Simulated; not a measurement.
Input:

Input:
```yaml
crystal:
  periodic: [false, false, false]
  atoms:
    - {symbol: Ge, position_ang: [0.12479530, -0.15344757, 0.38922737]}
    - {symbol: F, position_ang: [-1.03543107, 1.26251534, 0.24928679]}
    - {symbol: F, position_ang: [1.34647377, 0.50266349, -0.81396818]}
    - {symbol: F, position_ang: [-0.75475931, -1.21958748, -0.81923815]}
basis:
  gaussian:
    orbitals: def2-TZVP
hamiltonian:
  xc: {name: PBE0}
total_charge: -1
```

Problem. Predict the final energy.

Solution. -2376.32024 Eh (PBE0/def2-TZVP). The basis has 141 functions.
